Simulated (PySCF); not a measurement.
SMILES N#Cc1cccc2nn[se]c12, C7H3N3Se

Geometry:
```
atom   x (Å)   y (Å)   z (Å)
  N1   2.847  -2.366   0.139
  C2   1.997  -1.580   0.074
  C3   0.937  -0.624  -0.005
  C4   1.216   0.734  -0.181
  C5   0.188   1.682  -0.259
  C6  -1.138   1.290  -0.162
  C7  -1.434  -0.066   0.014
  N8  -2.716  -0.566   0.121
  N9  -2.863  -1.781   0.274
Se10  -1.154  -2.707   0.324
 C11  -0.408  -1.036   0.094
 H12   2.258   1.050  -0.258
 H13   0.439   2.735  -0.396
 H14  -1.960   2.006  -0.219
```

Method used: PySCF 2.14.0, quadratic response CAM-B3LYP/aug-cc-pVDZ first hyperpolarisability, Taylor convention, gas phase. Geometry: PBE0-D3(BJ)/def2-SVP.

The calculation is non-relativistic, which matters for the atoms heavier than Zn.

Task: Give the tensor of the second harmonic β(−2ω;ω,ω) at 1064 nm in the axes of these coordinates.

Result: In au, Taylor convention; rows are the first index (the induced dipole):
|  | xx | yy | zz | xy | xz | yz |
| --- | --- | --- | --- | --- | --- | --- |
| x | -59.6 | -35.1 | +7.0 | +58.5 | -4.5 | +4.5 |
| y | +69.3 | -44.7 | +40.9 | -29.9 | +3.5 | +16.7 |
| z | -5.8 | +16.4 | -15.2 | +3.8 | +6.1 | +36.7 |

Norm of βᵢ = ⅓ Σⱼ (βᵢⱼⱼ + βⱼᵢⱼ + βⱼⱼᵢ): 101.4 au, hyper-Rayleigh value 57.5 au.

The PySCF run behind this (14 atoms in its input) took 1.7 min on one thread of Intel Xeon Platinum 8488C, with a peak memory of 1.3 GiB. The host was shared with other jobs.
